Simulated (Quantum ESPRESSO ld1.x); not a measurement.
All-electron atom: Fr1.3+ in [Xe] 4f13.7 5d10 6s2 6p6 (fractional occupations, a model configuration). Calculated with ld1.x of Quantum ESPRESSO 7.5: Dirac Kohn-Sham, BLYP, spin-unpolarised, spherical densities, point nucleus; open shells are shared between the two j in proportion to 2j + 1. Some entries of the table are withheld. Estimate them.

| orbital | occ. | eigenvalue (Ry) | <1/r> (bohr^-1) |
|---|---|---|---|
| 1s1/2 | 2 | -7440.7000 | 111.6 |
| 2s1/2 | 2 | -1360.7483 | 27.89 |
| 2p1/2 | 2 | -1309.4728 | (1) |
| 2p3/2 | 4 | -1095.5273 | (2) |
| 3s1/2 | 2 | -336.5071 | 10.19 |
| 3p1/2 | 2 | -313.3103 | 10.09 |
| 3p3/2 | 4 | -264.7625 | 8.398 |
| 3d3/2 | 4 | -227.3885 | 8.300 |
| 3d5/2 | 6 | -217.2777 | 7.941 |
| 4s1/2 | 2 | -82.2168 | 4.354 |
| 4p1/2 | 2 | -71.9672 | 4.242 |
| 4p3/2 | 4 | -59.6542 | 3.659 |
| 4d3/2 | 4 | -43.1482 | 3.472 |
| 4d5/2 | 6 | -40.8555 | 3.346 |
| 4f5/2 | 5.87143 | -19.2864 | 3.052 |
| 4f7/2 | 7.82857 | -18.7221 | 3.005 |
| 5s1/2 | 2 | -17.0921 | 1.884 |
| 5p1/2 | 2 | (3) | 1.769 |
| 5p3/2 | 4 | (4) | 1.555 |
| 5d3/2 | 4 | -5.1952 | 1.313 |
| 5d5/2 | 6 | -4.8213 | 1.266 |
| 6s1/2 | 2 | -2.7255 | 0.7546 |
| 6p1/2 | 2 | -1.7633 | 0.6478 |
| 6p3/2 | 4 | -1.4032 | 0.5622 |

Answer. 
(1) 2p1/2 <1/r> (bohr^-1): 27.80
(2) 2p3/2 <1/r> (bohr^-1): 21.37
(3) 5p1/2 eigenvalue (Ry): -13.3151
(4) 5p3/2 eigenvalue (Ry): -10.6463

Cost: the run behind this needed 0.87 s on one thread of Intel Xeon at 2.6 GHz. The host was shared, so the time is rough.
